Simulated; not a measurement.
Reactions of CH$_{5}$ClGaN, SMILES `[NH2][GaH][CH2]Cl`.

Isolated molecules relaxed with PBE0-D4/def2-TZVP; ΔE leaves out vibrations. CBS: MP2 limit from def2 TZ/QZ plus the TZ coupled-cluster correction, frozen cores. This one scheme is used for every species. DFT in def2-TZVPP. For Br, Ga outer-core shells are correlated without core-valence functions, which leaves a few kJ/mol of doubt a bond. Scalar relativity is left out up to krypton. One conformer a species, not always the lowest.

| reaction | HF/CBS(def2) (kJ/mol) | B2PLYP (kJ/mol) |
| --- | --- | --- |
| `[NH2][GaH][CH2]Cl` + H₂ → `[NH2][GaH2]` + `CCl` | -64 | -41 |
| `[NH2][GaH][CH2]Cl` + `CC(O)F` → `CC(F)[O][GaH][NH2]` + `CCl` | -94 | -84 |
| `[NH2][GaH][CH2]Cl` + NH₃ → `[NH2][GaH][NH2]` + `CCl` | -68 | -55 |
| `[NH2][GaH][CH2]Cl` + silanol → `[NH2][GaH][SiH2]O` + `CCl` | -21 | -24 |
| `[NH2][GaH][CH2]Cl` + `[SiH3]P` → `P[SiH2]CCl` + `[NH2][GaH2]` | -6 | -7 |
| `[NH2][GaH][CH2]Cl` + HBr → `ClCBr` + `[NH2][GaH2]` | 48 | 48 |
| `[NH2][GaH][CH2]Cl` + silanol → `[NH2][GaH][O][SiH3]` + `CCl` | -119 | -101 |

Q: Give the CCSD(T)/CBS values in the same order. (Estimate.)

A: The calculation gave: -31, -78, -51, -22, -6, 55, -93 kJ/mol.

Largest T1 diagnostic: 0.014, for `[NH2][GaH2]`.

Wall times of runs on species here: PBE0-D4/def2-TZVP vibrational analysis (14 runs), 0.15 s to 3.9 min each. They ran on 2 to 4 threads of various AMD EPYC, Arm Neoverse and Intel Xeon processors (where recorded), plus one NVIDIA H100 GPU for one of the runs. Some shared hosts and GPUs; development build.
